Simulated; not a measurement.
Db4+, configuration [Rn] 5f14 6d1.

All-electron calculation, scalar-relativistic Kohn-Sham, LDA (Slater exchange, Perdew-Wang correlation), spin-polarised, spherical densities, finite nucleus; open shells are filled with parallel spins first (spin-orbit coupling, left out, can overturn this in heavy ions); Fermi nuclear charge, rms radius 5.96 fm (estimated from 0.836 A^(1/3) + 0.57 fm). Program: a radial shooting solver on a logarithmic mesh with Libxc functionals.

Energy parts (hartree):
part                        energy
total                  -39426.5620
kinetic                 49602.7485
electron-nucleus      -102644.6287
Hartree                 14199.0118
exchange-correlation     -583.6936

Orbitals (lengths in bohr, moments of r in powers of bohr):
1s down: occ. 1; eigenvalue (hartree) -5936.977; <r> 0.01106; <r^4> 9.336e-08; <1/r> 159.5; <r^2> 0.0001758
1s up: occ. 1; eigenvalue (hartree) -5936.977; <r> 0.01106; <r^4> 9.336e-08; <1/r> 159.5; <r^2> 0.0001758
2s up: occ. 1; eigenvalue (hartree) -1172.943; <r> 0.04638; <r^4> 0.00001187; <1/r> 37.70; <r^2> 0.002578
2s down: occ. 1; eigenvalue (hartree) -1172.943; <r> 0.04638; <r^4> 0.00001187; <1/r> 37.70; <r^2> 0.002578
2p up: occ. 3; eigenvalue (hartree) -920.1349; <r> 0.04521; <r^4> 0.00001276; <1/r> 28.72; <r^2> 0.002516
2p down: occ. 3; eigenvalue (hartree) -920.1341; <r> 0.04521; <r^4> 0.00001276; <1/r> 28.72; <r^2> 0.002516
3s up: occ. 1; eigenvalue (hartree) -309.3717; <r> 0.1203; <r^4> 0.0004188; <1/r> 13.65; <r^2> 0.01662
3s down: occ. 1; eigenvalue (hartree) -309.3713; <r> 0.1203; <r^4> 0.0004188; <1/r> 13.65; <r^2> 0.01662
3p up: occ. 3; eigenvalue (hartree) -241.1807; <r> 0.1279; <r^4> 0.0005661; <1/r> 11.19; <r^2> 0.01902
3p down: occ. 3; eigenvalue (hartree) -241.1804; <r> 0.1279; <r^4> 0.0005661; <1/r> 11.19; <r^2> 0.01902
3d up: occ. 5; eigenvalue (hartree) -193.8075; <r> 0.1173; <r^4> 0.0004479; <1/r> 10.19; <r^2> 0.01607
3d down: occ. 5; eigenvalue (hartree) -193.8069; <r> 0.1173; <r^4> 0.0004479; <1/r> 10.19; <r^2> 0.01607
4s up: occ. 1; eigenvalue (hartree) -85.86363; <r> 0.2574; <r^4> 0.007967; <1/r> 5.988; <r^2> 0.07478
4s down: occ. 1; eigenvalue (hartree) -85.86290; <r> 0.2574; <r^4> 0.007967; <1/r> 5.988; <r^2> 0.07478
4p up: occ. 3; eigenvalue (hartree) -63.72221; <r> 0.2837; <r^4> 0.01207; <1/r> 5.036; <r^2> 0.09137
4p down: occ. 3; eigenvalue (hartree) -63.72148; <r> 0.2837; <r^4> 0.01207; <1/r> 5.036; <r^2> 0.09137
4d up: occ. 5; eigenvalue (hartree) -45.68008; <r> 0.2929; <r^4> 0.01472; <1/r> 4.530; <r^2> 0.09852
4d down: occ. 5; eigenvalue (hartree) -45.67925; <r> 0.2929; <r^4> 0.01472; <1/r> 4.530; <r^2> 0.09852
4f up: occ. 7; eigenvalue (hartree) -28.02225; <r> 0.2806; <r^4> 0.01415; <1/r> 4.186; <r^2> 0.09109
4f down: occ. 7; eigenvalue (hartree) -28.02148; <r> 0.2806; <r^4> 0.01415; <1/r> 4.186; <r^2> 0.09109
5s up: occ. 1; eigenvalue (hartree) -21.71814; <r> 0.5151; <r^4> 0.1225; <1/r> 2.809; <r^2> 0.2967
5s down: occ. 1; eigenvalue (hartree) -21.71654; <r> 0.5151; <r^4> 0.1225; <1/r> 2.809; <r^2> 0.2967
5p up: occ. 3; eigenvalue (hartree) -14.47609; <r> 0.5892; <r^4> 0.2152; <1/r> 2.349; <r^2> 0.3898
5p down: occ. 3; eigenvalue (hartree) -14.47462; <r> 0.5892; <r^4> 0.2152; <1/r> 2.349; <r^2> 0.3897
5d up: occ. 5; eigenvalue (hartree) -8.12859; <r> 0.6746; <r^4> 0.3975; <1/r> 1.984; <r^2> 0.5165
5d down: occ. 5; eigenvalue (hartree) -8.12689; <r> 0.6745; <r^4> 0.3970; <1/r> 1.985; <r^2> 0.5163
6s up: occ. 1; eigenvalue (hartree) -4.55997; <r> 1.107; <r^4> 2.649; <1/r> 1.211; <r^2> 1.365
6s down: occ. 1; eigenvalue (hartree) -4.54998; <r> 1.105; <r^4> 2.628; <1/r> 1.214; <r^2> 1.361
6p up: occ. 3; eigenvalue (hartree) -2.81353; <r> 1.385; <r^4> 6.720; <1/r> 0.9358; <r^2> 2.147
6p down: occ. 3; eigenvalue (hartree) -2.79485; <r> 1.381; <r^4> 6.638; <1/r> 0.9391; <r^2> 2.134
5f up: occ. 7; eigenvalue (hartree) -2.33596; <r> 0.8930; <r^4> 1.668; <1/r> 1.471; <r^2> 0.9476
5f down: occ. 7; eigenvalue (hartree) -2.33050; <r> 0.8906; <r^4> 1.638; <1/r> 1.474; <r^2> 0.9413
6d up: occ. 1; eigenvalue (hartree) -1.42755; <r> 1.946; <r^4> 27.86; <1/r> 0.6455; <r^2> 4.276
6d down: occ. 0; eigenvalue (hartree) -1.39922; <r> 1.944; <r^4> 27.98; <1/r> 0.6474; <r^2> 4.272

The highest occupied level is 6d up at -38.846 eV. Summed over all electrons, <r^2> = 44.45 bohr^2, which gives a Langevin (diamagnetic) susceptibility term of -35.2 x 10^-6 cm^3/mol. The spin density at the nucleus is -27.47 e/bohr^3 (1s -0.22, 2s -1.15, 3s 0.35, 4s 0.40, 5s 0.23, 6s -27.08). For comparison, the ionisation energy in NIST's Atomic Spectra Database is 43 eV (theoretical). In exact Kohn-Sham theory the highest level is minus the ionisation energy, but local and semilocal functionals leave it too shallow, through self-interaction and a potential that decays too fast; potentials with the right tail come closer.

Run time: the run behind this took 3.4 s on one thread (processor not recorded).
